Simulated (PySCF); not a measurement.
Species: C2H9FGeSi.
SMILES with atom numbers: `[CH3:1][SiH2:2][GeH2:3][CH2:4][F:5]` (hydrogens: H6, H7, H8 on C1; H9, H10 on Si2; H11, H12 on Ge3; H13, H14 on C4)

Method: PySCF 2.14.0, PBE0-D3(BJ)/def2-SVP geometry optimisation, gas phase; density fitting, grid level 1; the optimiser is geomeTRIC in internal coordinates, started from a GFN2-xTB structure with every atom displaced at random (about 0.01 Å).

Geometry at step 0:
```
atom  x, y, z in Å
C1     -1.8262    0.8226    0.2405
Si2    -1.2944   -0.9043   -0.2485
Ge3     1.0250   -0.9042   -0.5828
C4      1.9857    0.6280    0.3376
F5      1.5270    0.6485    1.6498
H6     -1.3042    1.2018    1.1068
H7     -2.8960    0.8759    0.4752
H8     -1.6538    1.5622   -0.5746
H9     -1.6348   -1.8455    0.8346
H10    -1.9564   -1.3168   -1.4774
H11     1.7657   -2.1267   -0.0548
H12     1.5698   -0.8036   -1.9877
H13     1.6616    1.6074   -0.0958
H14     3.0239    0.5396    0.3692
```

Q: Give the atomic forces at this geometry.

A: 
| atom | Fx (eV/Å) | Fy (eV/Å) | Fz (eV/Å) |
| --- | --- | --- | --- |
| C1 | -0.377 | 0.593 | -0.807 |
| Si2 | 0.112 | 0.595 | 0.503 |
| Ge3 | 1.357 | 0.565 | 0.476 |
| C4 | -3.649 | 0.474 | 0.158 |
| F5 | 0.045 | -0.083 | 0.222 |
| H6 | 0.530 | 0.049 | 0.605 |
| H7 | -0.205 | -0.142 | -0.010 |
| H8 | -0.006 | -0.361 | 0.191 |
| H9 | -0.036 | -0.314 | 0.227 |
| H10 | -0.355 | -0.272 | -0.637 |
| H11 | -0.061 | -0.422 | 0.264 |
| H12 | -0.128 | 0.049 | -0.802 |
| H13 | 0.465 | -0.474 | -0.117 |
| H14 | 2.309 | -0.256 | -0.271 |

The largest, 3.68 eV/Å, acts on C4; the rms over all components is 0.791 eV/Å. The forces sum to zero within rounding, as they must for an isolated molecule in no field.

Q: Give the force on C4 in Eh/bohr and in nN.

A: 3.683 eV/Å ÷ 51.422 = 0.07163 Eh/bohr, and 3.683 eV/Å × 1.602 = 5.90 nN.

Q: How far is this geometry from the end of the optimisation?

A: 0.293 eV above it, and 0.278 Å rms away after alignment. The bonds farthest from their final lengths, with half the difference of the two atoms' forces along the bond (positive lengthens):

```
   bond  now (Å)  final (Å)  force along bond (eV/Å)
 C4–H14    1.042      1.102                    +2.99
 Ge3–C4    2.029      1.983                    -1.29
Si2–H10    1.456      1.497                    +0.71
Si2–Ge3    2.343      2.383                    +0.62
Ge3–H12    1.510      1.544                    +0.31
 Si2–H9    1.475      1.496                    +0.21
```

The angle farthest from its final value is Si2–Ge3–C4, 113.8° against 105.1°.

Of the 6 listed bonds off by 0.010 Å or more, this force points towards the final length in 6.

Hardware: AMD EPYC 7R43, one thread (shared host).
